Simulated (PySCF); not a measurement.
This PySCF input asks for the NMR shieldings of `C1C[N+](C)(C)[AlH2-][CH2]1`, C5H14AlN; the geometry comes from GFN2-xTB.

```python
import basis_set_exchange as bse
import numpy as np
from pyscf import gto, dft
from pyscf.prop import nmr

atoms = """
C     1.195391   -0.536162   -1.101844
N     0.686339    0.118662    0.091600
C     1.783379    0.602686    0.911595
C    -0.177898   -0.770678    0.867934
C    -1.447744   -1.109036    0.090331
C    -2.103235    0.196405   -0.402673
Al   -0.633185    1.583322   -0.517260
H     1.938176    0.106482   -1.571741
H     1.648336   -1.505890   -0.870916
H     0.378577   -0.669378   -1.811177
H     1.379386    1.116669    1.782686
H     2.367230    1.320900    0.336965
H     2.435528   -0.213008    1.242683
H     0.367123   -1.677366    1.168234
H    -0.468572   -0.220344    1.767882
H    -2.111647   -1.680424    0.746105
H    -1.201515   -1.756546   -0.753276
H    -2.786244    0.546713    0.391133
H    -2.766617   -0.038137   -1.243863
H     0.046889    2.053185   -1.839332
H    -0.538618    2.548888    0.714461
"""
names = dict.fromkeys(["C", "N", "Al", "H"], "pcSseg-1")
basis = {el: gto.basis.parse(bse.get_basis(n, elements=[el], fmt="nwchem")) for el, n in names.items()}
mol = gto.M(atom=atoms, basis=basis, charge=0, verbose=0)
mf = dft.RKS(mol, xc="PBE0")
mf.grids.level = 2
mf.grids.alignment = dft.numint.BLKSIZE   # the property module wants whole blocks of grid points
mf.conv_tol = 1e-9
mf.kernel()

calc = nmr.RKS(mf)   # GIAO
C = mf.mo_coeff
Co = C[:, mf.mo_occ > 0]
resp = mf.gen_response(singlet=True, hermi=2)
def vind(x):   # induced exchange potential for any number of trial vectors
    d = np.einsum("pi,xij,qj->xpq", C, 2 * x.reshape(-1, C.shape[1], Co.shape[1]), Co, optimize=True)
    return np.einsum("xpq,pi,qj->xij", resp(d - d.transpose(0, 2, 1)), C, Co, optimize=True).ravel()
mo1, _ = nmr.rhf.solve_mo1(calc, with_cphf=vind)
sigma = calc.kernel(mo1)
for i, s in enumerate(sigma):   # ppm
    print("%2d %-2s %9.2f" % (i, mol.atom_pure_symbol(i), np.trace(s) / 3))
```

Task: Give the expected output.

Result: 
```
 0 C     142.44
 1 N     221.61
 2 C     138.05
 3 C     122.24
 4 C     158.25
 5 C     182.64
 6 Al    391.19
 7 H      29.23
 8 H      30.08
 9 H      28.73
10 H      28.90
11 H      28.91
12 H      29.44
13 H      29.47
14 H      28.99
15 H      29.55
16 H      30.01
17 H      30.99
18 H      31.20
19 H      27.65
20 H      27.66
```

These numbers come from an equivalent density-fitted implementation of the same equations, which agrees with the script to about 0.01 ppm for H and up to a few tenths of a ppm for heavy atoms, so last digits may differ.

Size and cost of the density-fitted run: 196 basis functions, roughly 120 core-seconds.
